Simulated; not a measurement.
Someone proposes this structure and relaxes it. TiO, multiplicity 3.

```xyz
2

Ti     0.0318     0.0145    -1.0608
O     -0.0318    -0.0145     1.0608
```
Charge 0, spin multiplicity 3.

Problem. Does this structure survive relaxation with B3LYP (VWN5)/def2-TZVP, unrestricted as run, and what comes out?

Solution. After 6 energy evaluations the energy has fallen by 62.8 kcal/mol and the intended bonds are there. The end point (C∞v): minimum.

Final geometry:
```xyz
2

Ti     0.0242     0.0110    -0.8060
O     -0.0242    -0.0110     0.8060
```

No other multiplicity that converged ends lower. At the end point <S²> = 2.01. Bonds are judged by distance (1.2 times the sum of covalent radii, 1.32 for bridging hydrogen, 1.5 where pieces are held stiffly; atoms across a flat four-ring of two O, N, S or halogen bridges, and doubly bridged s-block atoms, are not joined).
